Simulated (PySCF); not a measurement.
C2H2BF2N, SMILES F[C@H]1B(F)C=N1.

The structure is a stationary point at PBE-D3(BJ)/def2-SVP. The structure was generated by enumeration; whether it is a known compound was not checked.

Calculation: PBE-D3(BJ)/def2-SVP run with PySCF.

Harmonic, unscaled wavenumbers; measured fundamentals usually lie a few per cent lower.

Task: List the normal modes with their intensities. (Estimate from the structure and the level; the computed values follow.)

Result: 
| mode | ν (cm⁻¹) | IR (km/mol) | moving atoms (share of kinetic energy) |
|---|---|---|---|
| 1 | 154 | 12.5 | F 46 %, N 25 %, C 13 %, B 11 % |
| 2 | 200 | 0.2 | F 70 %, N 15 %, C 12 % |
| 3 | 368 | 3.0 | F 28 %, C 26 %, B 17 %, N 15 %, H 13 % |
| 4 | 470 | 6.7 | C 26 %, N 26 %, F 23 %, B 13 %, H 11 % |
| 5 | 578 | 6.7 | F 37 %, C 35 %, N 13 %, B 8 % |
| 6 | 659 | 9.7 | B 59 %, F 18 %, C 12 % |
| 7 | 797 | 60.3 | C 43 %, H 22 %, F 17 %, B 9 %, N 9 % |
| 8 | 855 | 14.0 | C 40 %, N 31 %, H 23 % |
| 9 | 919 | 14.1 | H 53 %, C 40 % |
| 10 | 985 | 54.4 | B 46 %, H 28 %, C 17 % |
| 11 | 1086 | 66.0 | H 59 %, C 26 %, F 11 % |
| 12 | 1162 | 59.3 | C 45 %, H 30 %, F 18 % |
| 13 | 1216 | 26.0 | H 53 %, C 24 %, B 10 %, N 9 % |
| 14 | 1312 | 44.1 | H 75 %, C 18 % |
| 15 | 1449 | 272.1 | B 61 %, C 17 %, F 15 % |
| 16 | 1510 | 21.3 | C 49 %, N 42 % |
| 17 | 3020 | 11.6 | H 92 % |
| 18 | 3109 | 5.3 | H 91 %, C 9 % |
